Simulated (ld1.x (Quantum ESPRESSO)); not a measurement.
**Scattering properties, ultrasoft potential for iridium**

ld1.x (Quantum ESPRESSO) 7.5 input, shortened:

```
&input
   title='Ir', zed=77., rel=1, dft='PZ', iswitch=3,
   config='[Xe] 4f14 5d7 6s1.75 6p0.25'
 /
 &inputp
   pseudotype=3, tm=.true., lloc=-1, rcloc=1.60,
   nlcc=.false.
 /
6
5S  1  0   2.00   0.00  1.25  1.60  0.0
6S  2  0   1.75   0.00  1.25  1.60  0.0
5P  2  1   6.00   0.00  1.50  1.70  0.0
6P  3  1   0.25   0.00  1.50  1.70  0.0
5D  3  2   7.00   0.00  1.40  1.75  0.0
5D  3  2   0.00   0.50  1.40  1.75  0.0
 &test
   configts(1)='5s2 5p6 5d7 6s1.75 6p0.25'
 /
```

The phase is arctan(r·u′/u) with u = r·R(r), unwrapped; energies in Ry, scanned from -9 to 5 Ry. A pole is an energy at which the radial function vanishes at the test radius. The pseudo phase is shifted by a multiple of π to meet the all-electron one at the reference energy, and phase errors are pseudo minus all-electron; the curves can meet again beyond the range given. Levels narrower than the energy grid can be missing from the lists of poles.

Task: For each channel, where are the poles, and over which energies does the pseudopotential scatter like the atom?

Result:

| channel | radius (bohr) | reference energy (Ry) | poles, all-electron | poles, pseudo | unbroken range about the reference energy with phases within 0.05 rad | phase error 1 Ry above the reference energy (rad) |
| --- | --- | --- | --- | --- | --- | --- |
| s | 1.89 | -0.51 | -7.01 | -7.13, -3.69 | not even at the reference energy | +0.639 |
| p | 1.89 | -0.12 | -3.44 | -3.64, -1.86 | not even at the reference energy | +0.176 |
| d | 1.89 | -0.58 | 1.34 | 1.22 | not even at the reference energy | -0.027 |

A Bessel basis up to 400 Ry misses an occupied level by 1.75 Ry, so cutoffs and ghosts were not judged. The potential misses its own reference levels by up to 1.6 eV, so it is not fit for use.

Phases in the s channel:

| E (Ry) | all-electron | pseudo |
| --- | --- | --- |
| -9.00 | 1.320 | 4.452 |
| -8.76 | 1.305 | 4.433 |
| -8.52 | 1.284 | 4.406 |
| -8.28 | 1.252 | 4.363 |
| -8.04 | 1.194 | 4.277 |
| -7.80 | 1.061 | 4.016 |
| -7.56 | 0.442 | 2.522 |
| -7.32 | -1.219 | 1.709 |
| -7.08 | -1.533 | 1.550 |
| -6.84 | -1.627 | 1.484 |
| -6.60 | -1.674 | 1.446 |
| -6.36 | -1.703 | 1.419 |
| -6.12 | -1.724 | 1.398 |
| -5.88 | -1.740 | 1.379 |
| -5.64 | -1.754 | 1.361 |
| -5.40 | -1.766 | 1.342 |
| -5.16 | -1.777 | 1.320 |
| -4.92 | -1.788 | 1.292 |
| -4.68 | -1.799 | 1.249 |
| -4.44 | -1.809 | 1.166 |
| -4.20 | -1.820 | 0.881 |
| -3.96 | -1.832 | -1.020 |
| -3.72 | -1.844 | -1.553 |
| -3.48 | -1.857 | -1.664 |
| -3.24 | -1.870 | -1.715 |
| -3.00 | -1.885 | -1.748 |
| -2.76 | -1.902 | -1.772 |
| -2.52 | -1.920 | -1.793 |
| -2.28 | -1.940 | -1.811 |
| -2.04 | -1.963 | -1.829 |
| -1.80 | -1.989 | -1.847 |
| -1.56 | -2.019 | -1.865 |
| -1.32 | -2.055 | -1.885 |
| -1.08 | -2.096 | -1.905 |
| -0.84 | -2.147 | -1.928 |
| -0.60 | -2.208 | -1.952 |
| -0.36 | -2.284 | -1.980 |
| -0.12 | -2.379 | -2.012 |
| 0.12 | -2.501 | -2.048 |
| 0.36 | -2.656 | -2.090 |
| 0.60 | -2.849 | -2.140 |
| 0.84 | -3.077 | -2.200 |
| 1.08 | -3.323 | -2.272 |
| 1.32 | -3.560 | -2.361 |
| 1.56 | -3.766 | -2.472 |
| 1.80 | -3.933 | -2.610 |
| 2.04 | -4.064 | -2.779 |
| 2.28 | -4.168 | -2.978 |
| 2.52 | -4.250 | -3.197 |
| 2.76 | -4.315 | -3.417 |
| 3.00 | -4.369 | -3.620 |
| 3.24 | -4.413 | -3.794 |
| 3.48 | -4.450 | -3.936 |
| 3.72 | -4.482 | -4.050 |
| 3.96 | -4.509 | -4.142 |
| 4.20 | -4.533 | -4.217 |
| 4.44 | -4.554 | -4.278 |
| 4.68 | -4.573 | -4.328 |
| 4.92 | -4.590 | -4.371 |

The run behind this needed 2.2 s on one thread (processor not recorded).
